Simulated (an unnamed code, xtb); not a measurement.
One start relaxed at several levels (xtb for GFN2-xTB, else the unnamed code in def2-TZVP; the unnamed code runs unrestricted): [Si(OH)4]+, ligands placed rigidly round Si2: square planar.

```xyz
9

O      0.0263     1.1704    -1.1784
Si     0.1121    -0.0249    -0.0813
O     -1.4307     0.2551     0.3442
O      0.1978    -1.2201     1.0158
O      1.6549    -0.3048    -0.5068
H     -0.1579     2.0538    -0.8736
H     -1.6125     0.5275     1.2387
H     -0.6133    -1.6174     1.3184
H      1.8232    -0.8394    -1.2769
```
Charge +1, spin multiplicity 2.

Bonds are judged by distance (1.2 times the sum of covalent radii, 1.32 for bridging hydrogen, 1.5 where pieces are held stiffly; atoms across a flat four-ring of two O, N, S or halogen bridges, and doubly bridged s-block atoms, are not joined).

The multiplicity alone is fixed; the levels may sit in different spatial states.

```csv
level,first stationary point,lowering from it (kcal/mol),final structure,point group,O–Si bonds (Å),O–H bonds (Å),lowest mode (cm⁻¹),"rough cost (core-s, shared machine)"
GFN2-xTB,minimum,0.0,"same bonds, tetrahedral",C1 (near C2),1.614 to 1.616,0.961,51,-
PBE,minimum,0.0,"same bonds, tetrahedral",C2,1.632 to 1.650,0.977 to 0.981,143,600
PBE0,minimum,0.0,…,C2,…,…,…,700
```

Problem. Estimate the withheld PBE0 entries.

Solution. 
- PBE0, final structure: same bonds, four-coordinate with largest angles of 124° and 112°
- PBE0, O–Si bonds (Å): 1.578 to 1.678
- PBE0, O–H bonds (Å): 0.960 to 0.975
- PBE0, lowest mode (cm⁻¹): 206

GFN2-xTB: This xTB method has no spin polarisation; the multiplicity only sets the occupations.
PBE: At the end point <S²> = 0.75.
PBE0: At the end point <S²> = 0.76.
